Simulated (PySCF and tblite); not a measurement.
The numbers below are computed, except where a source is named.
Conformer ensemble of C9H10O2, numbered as in [CH3:1][O:2][c:3]1[cH:4][cH:5][c:6]([C:7]([CH3:8])=[O:9])[cH:10][cH:11]1

Geometries GFN2-xTB; weights from PBE0-D3(BJ)/def2-SVP (IEF-PCM, chloroform) energies and GFN2-xTB thermal corrections, with symmetry numbers and mirror pairs. Conformers within 3 kcal/mol (GFN2-xTB free energy) were kept, 5 at most. GIAO shieldings: mPW1PW91/pcSseg-1 (IEF-PCM, chloroform). Couplings: B3LYP/6-31G* with pcJ-1 on H (gas phase; spin-dipole term only for pairs with B, N, F, Si or P). Couplings are for ¹H. H–H couplings come out 0.1 to 0.9 Hz lower than with pcJ-1 on all atoms. Shifts are against TMS (¹H), TMS (¹³C) at the same level. Programs: PySCF with density fitting and tblite.

Torsions listed: C1–O2–C3–C4, C5–C6–C7–O9.

| conformer | shape | symmetry | E(GFN2) kcal/mol | E(DFT) kcal/mol | G(298.15 K) kcal/mol | weight % | dipole D |
| --- | --- | --- | --- | --- | --- | --- | --- |
| 1 | 0°, 180° | Cs | 0.26 | 0.00 | 0.00 | 50.5 | 5.78 |
| 2 | 180°, 180° | Cs | 0.00 | 0.00 | 0.01 | 49.5 | 3.86 |

Weights (%) against temperature:

| T (K) | 1 | 2 | S(mix) cal/mol/K |
| --- | --- | --- | --- |
| 250 | 50.6 | 49.4 | 1.38 |
| 273.15 | 50.6 | 49.4 | 1.38 |
| 298.15 | 50.5 | 49.5 | 1.38 |
| 323.15 | 50.5 | 49.5 | 1.38 |
| 373.15 | 50.5 | 49.5 | 1.38 |

Averaged shifts at 298.15 K. ¹H: 8.43 (H5/H10, 2H), 7.22 (H4/H11, 2H), 4.12 (H1, 3H), 2.70 (H8, 3H) ppm. ¹³C: 203.0 (C7), 172.3 (C3), 138.2 (C5/C10), 133.4 (C6), 118.8 (C4/C11), 57.3 (C1), 29.9 (C8) ppm.

Averaged couplings (Hz): ²J(H1,H1) -11.6, ³J(H4,H5) 10.1, ²J(H8,H8) -15.3.

Coordinates of conformer 1 (Å):

```xyz
21

C     3.647    0.929    0.113
O     2.967   -0.278    0.368
C     1.615   -0.298    0.294
C     0.813    0.797   -0.020
C    -0.561    0.663   -0.067
C    -1.173   -0.560    0.196
C    -2.638   -0.771    0.163
C    -3.500    0.423   -0.179
O    -3.128   -1.854    0.399
C    -0.359   -1.654    0.510
C     1.008   -1.531    0.560
H     4.705    0.700    0.230
H     3.364    1.708    0.828
H     3.465    1.284   -0.906
H     1.251    1.761   -0.229
H    -1.151    1.532   -0.313
H    -3.347    1.216    0.549
H    -4.545    0.122   -0.167
H    -3.246    0.799   -1.167
H    -0.835   -2.601    0.714
H     1.640   -2.370    0.801
```

Shifts are unscaled: against experiment ¹³C can be off by 15 ppm or more and ¹H by 0.8 ppm.

Search and properties took 4.6 min on 1 thread of Arm Neoverse V2, shared host (rough), launched as `OMP_NUM_THREADS=1 python ens_run.py task.json out`.


Conformer gaps in def2-SVP on xTB geometries can be 2 kcal/mol too large for S=O, P=O and other polar bonds.